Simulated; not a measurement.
Reaction (substitution at a C–Ga bond): `[SiH3][CH2][GaH][SH]` + NH₃ → `NC[SiH3]` + `[SH][GaH2]`

Program: an electronic-structure code. Geometries: PBE0-D4/def2-TZVP. ΔE: electronic, gas phase. CCSD(T)/CBS adds triple-zeta CCSD(T) − MP2 to the extrapolated MP2 energy (def2 sets, frozen cores). This one scheme is used for every species. Functionals use def2-TZVPP. For Ga outer-core shells are correlated without core-valence functions, which leaves a few kJ/mol of doubt a bond. Scalar relativity is left out up to krypton. One conformer a species, not always the lowest.

| level | ΔE (kJ/mol) | difference from CCSD(T)/CBS |
| --- | --- | --- |
| PBE-D4 | 96.7 | -11.6 |
| PBE0-D4 | 98.4 | -9.9 |
| ωB97X-V | 93.0 | -15.3 |
| ωB97M-V | 96.9 | -11.4 |
| MP2/def2-TZVPP | 112.5 | 4.2 |
| SCS-MP2/def2-TZVPP | 104.0 | -4.3 |
| CCSD/def2-TZVPP | 101.3 | -7.0 |
| CCSD(T)/def2-TZVPP | 104.1 | -4.2 |
| MP2/def2-QZVPP | 114.6 | 6.3 |
| MP2/CBS(def2) | 116.7 | 8.4 |
| CCSD(T)/CBS | 108.3 | 0 |

Largest T1 diagnostic among the species: 0.013.

The D4 term adds +8.1 kJ/mol with B3LYP and +4.8 kJ/mol with PBE0; it sums over pairs of atoms, weighted by their polarisabilities, and B3LYP, whose exchange is more repulsive, gets the larger term. In def2-TZVPP, CCSD(T) changes the Hartree–Fock value by +20.8 kJ/mol (the triples alone add +2.8 kJ/mol) and MP2 changes it by +29.3 kJ/mol.

B3LYP here is the variant with VWN-RPA as its local correlation; programs differ in this.

CCSD(T)/CBS has its own doubt, a few kJ/mol and more with outer-core shells, so smaller differences from it don't rank the levels.

Wall times of runs on species here (4 to 11 atoms): PBE-D4/def2-TZVPP single point (4 runs), 1.1 to 2.6 s each on 2 to 4 threads; B97M-V/def2-TZVPP single point (3 runs), 1.2 to 7.5 s each on 2 threads; PBE0-D4/def2-TZVP relaxation (4 runs), 2.4 to 29 s each on 2 to 4 threads; PBE0-D4/def2-TZVP vibrational analysis (3 runs), 7.5 to 81 s each on 2 threads. They ran on AMD EPYC 7R13 or Arm Neoverse V2 (where recorded). Some hosts were shared, so the times are rough. The program was a development build.
